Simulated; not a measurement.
Reaction (cleavage of the In–B bond): `[InH2][B]1CN1` + `N=C=O` → `O=C=[N][InH2]` + `B1CN1`

Program: an electronic-structure code. Geometries: PBE0-D4/def2-TZVP. ΔE: electronic, gas phase. CCSD(T)/CBS adds triple-zeta CCSD(T) − MP2 to the extrapolated MP2 energy (def2 sets, frozen cores). This one scheme is used for every species. Functionals use def2-TZVPP. B3LYP here is the variant with VWN-RPA as its local correlation; programs differ in this. HSE06 is defined as in plane-wave codes. def2 core potentials past Kr. For In outer-core shells are correlated without core-valence functions, which leaves a few kJ/mol of doubt a bond. One conformer a species, not always the lowest.

`[InH2][B]1CN1`:

Z-matrix (Å, degrees):
```
C
B 1 1.586
N 1 1.450 2 52.4
H 1 1.089 2 120.9 3 102.1
H 1 1.089 2 120.9 3 -102.1
In 2 2.215 1 152.4 3 -179.9
H 3 1.003 1 135.7 2 179.9
H 6 1.729 2 122.0 1 88.5
H 6 1.729 2 122.0 1 -88.9
```

`N=C=O`:

Cartesian coordinates in Å:
```
N 0.618 -0.053 -0.449
C -0.408 0.250 0.112
O -1.401 0.651 0.561
H 1.190 -0.848 -0.225
```

`O=C=[N][InH2]`:

```xyz
6

O     0.361   -0.375   -2.819
C    -0.038   -0.147   -1.742
N    -0.504    0.103   -0.664
In   -0.032    0.131    1.327
H    -1.357    0.647    2.260
H     1.570   -0.361    1.639
```

`B1CN1`:

Cartesian coordinates in Å:
```
B 0.640 0.462 0.538
C 0.088 -0.403 -0.639
N -0.672 0.190 0.467
H 1.478 1.015 1.163
H -0.079 0.022 -1.629
H 0.181 -1.488 -0.641
H -1.636 0.203 0.741
```

| level | ΔE (kcal/mol) | difference from CCSD(T)/CBS |
| --- | --- | --- |
| revPBE-D4 | -14.3 | 3.4 |
| r2SCAN-D4 | -16.3 | 1.4 |
| B97M-V | -17.2 | 0.5 |
| r2SCANh-D4 | -16.4 | 1.3 |
| HSE06-D4 | -15.0 | 2.7 |
| BHLYP-D4 | -19.0 | -1.3 |
| B2PLYP | -18.0 | -0.3 |
| BLYP | -16.8 | 0.9 |
| r2SCAN | -16.3 | 1.4 |
| B3LYP | -17.5 | 0.2 |
| BHLYP | -19.3 | -1.6 |
| HF/def2-TZVPP | -22.7 | -5.0 |
| SCS-MP2/def2-TZVPP | -18.4 | -0.7 |
| MP2/def2-QZVPP | -18.1 | -0.4 |
| HF/CBS(def2) | -23.1 | -5.4 |
| CCSD/CBS(def2) | -18.2 | -0.5 |
| CCSD(T)/CBS | -17.7 | 0 |

What do rigid-rotor, harmonic-oscillator terms from PBE0-D4/def2-TZVP frequencies (298.15 K, 1 bar) make of the CCSD(T)/CBS value? (An estimate is asked.)

The program gave: ΔZPE = 0.0 kcal/mol, ΔH = -18.0 kcal/mol, ΔS = 5 J/(mol·K), ΔG = -18.3 kcal/mol.

Largest T1 diagnostic among the species: 0.018.

From PBE to PBE0 (25 % exact exchange), in def2-TZVPP and without D4, ΔE moves by −1.1 kcal/mol. Leaving LDA and LC-ωPBE aside and taking each functional with its dispersion term where it has one, the values, not all of them listed here, spread over 5.2 kcal/mol, from BHLYP-D4 to PBE-D4. LDA lies +1.7 kcal/mol from PBE without D4. In def2-TZVPP, CCSD(T) changes the Hartree–Fock value by +6.0 kcal/mol (the triples alone add +0.5 kcal/mol) and MP2 changes it by +5.3 kcal/mol.

CCSD(T)/CBS has its own doubt, a few kJ/mol and more with outer-core shells, so smaller differences from it don't rank the levels.

Wall times of runs on species here (4 to 9 atoms): revPBE-D4/def2-TZVPP single point (4 runs), 0.6 to 2.4 s each on 2 to 4 threads; PBE0-D4/def2-TZVPP single point (4 runs), 0.8 to 3.1 s each on 2 to 4 threads; r2SCANh-D4/def2-TZVPP single point (4 runs), 1.2 to 5.5 s each on 2 to 4 threads; B97M-V/def2-TZVPP single point (4 runs), 1.7 to 12 s each on 2 to 4 threads; PBE0-D4/def2-TZVP relaxation (4 runs), 7 to 55 s each on 2 to 4 threads; CCSD(T)/def2-QZVPP single point (2 runs), 28 s to 8.6 min each on 2 threads. They ran on various Arm Neoverse and Intel Xeon processors (where recorded). Some hosts were shared with other jobs. The program was a development build.
